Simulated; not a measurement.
Reactions of AsH₄In (`[AsH2][InH2]`).

Gas-phase electronic energies from the program, PBE0-D4/def2-TZVP geometries. CCSD(T)/CBS adds triple-zeta CCSD(T) − MP2 to the extrapolated MP2 energy (def2 sets, frozen cores). This one scheme is used for every species. def2 core potentials past Kr. For As, In outer-core shells are correlated without core-valence functions, which leaves a few kJ/mol of doubt a bond. Scalar relativity is left out up to krypton. Each species was taken in one conformer, which may not be the lowest.

(1) Order these by ΔE at CCSD(T)/CBS, lowest first. (Best estimate.)
A. `[AsH2][InH2]` + `[SiH3]O[SiH2][SiH3]` → `[SiH3]O[AsH2]` + `[SiH3][SiH2][InH2]`
B. `[AsH2][InH2]` + `CO[SiH](C)[SiH3]` → `C[O][InH2]` + `C[SiH]([SiH3])[AsH2]`
C. `[AsH2][InH2]` + HCl → `[Cl][InH2]` + `[AsH3]`
D. `[AsH2][InH2]` + `N=C=O` → `O=C=[N][InH2]` + `[AsH3]`
E. `[AsH2][InH2]` + `CBBF` → `C[BH][InH2]` + `FB[AsH2]`
F. `[AsH2][InH2]` + `COC` → `CO[AsH2]` + `[CH3][InH2]`
G. `[AsH2][InH2]` + `[SiH3]N[SiH3]` → `[SiH3][N]([SiH3])[InH2]` + `[AsH3]`

Largest T1 diagnostic: 0.018, for `N=C=O`.

## Answers

(1) C (-55.3 kJ/mol), D (-7.6 kJ/mol), G (+26.1 kJ/mol), F (+40.0 kJ/mol), E (+51.3 kJ/mol), B (+86.9 kJ/mol), A (+164.5 kJ/mol).

Wall-clock times of runs on species here: PBE0-D4/def2-TZVP vibrational analysis (18 runs), 1.5 s to 3.5 min each. They ran on 2 to 4 threads of various Arm Neoverse and Intel Xeon processors (where recorded). Some shared hosts; development build.
